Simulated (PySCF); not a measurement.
## Predicted spectroscopic data

Level of theory: GFN2-xTB structure, GIAO PBE0/pcSseg-1 shieldings, in PySCF 2.14.0 with density-fitted response routines (single conformer, one averaged value for each set of equivalent atoms, relativity neglected, no solvent model).

Referencing at the same level of theory: ¹H, ¹³C vs TMS. Splittings of carbon signals by F and P are missing where no couplings were computed. Where no couplings were computed, multiplicities follow the n + 1 count of equivalent neighbours, and m marks all less simple cases (inequivalent or close neighbours, rings, F or P nearby). Shifts are as computed. Against solution values, carbons near 30 ppm lie about +3 ppm off and those near 130 ppm about +5 ppm. Of 1211 compounds with measured shifts, 218 miss one by over three times the rms of a fit or turn the order of signals round; such compounds aren't used in these exercises.

Compound 1 (C₇H₁₇P). ¹H NMR (600 MHz, computed): δ 1.38 (m, 2H), 1.33 (m, 4H), 1.21 (m, 2H), 1.16 (m, 6H), 1.11 (t, 3H). ¹³C{¹H} NMR (computed): δ 37.4 (CH2), 28.1 (CH2), 23.9 (CH2), 19.3 (CH3), 12.4 (CH3). Structure: `InChI=1S/C7H17P/c1-4-7-8(5-2)6-3/h4-7H2,1-3H3`.

Compound 2 (C₇H₁₂N₂). ¹H NMR (600 MHz, computed): δ 7.17 (m, 1H), 6.55 (m, 1H), 3.72 (s, 3H), 2.65 (sept, 1H), 1.36 (d, 6H). ¹³C{¹H} NMR (computed): δ 155.6, 140.1, 119.0, 33.3, 32.8, 25.9. Structure: `c1n(C)cc(C(C)C)n1`.

Run times: of two timed runs behind this (PBE0/pcSseg-1 NMR shielding; inputs of 21 to 25 atoms), the shorter needed 2 min of wall time and the longer 2.5 min, on one thread of Intel Xeon at 2.5 GHz (where recorded). Some hosts were shared, so the times are rough.
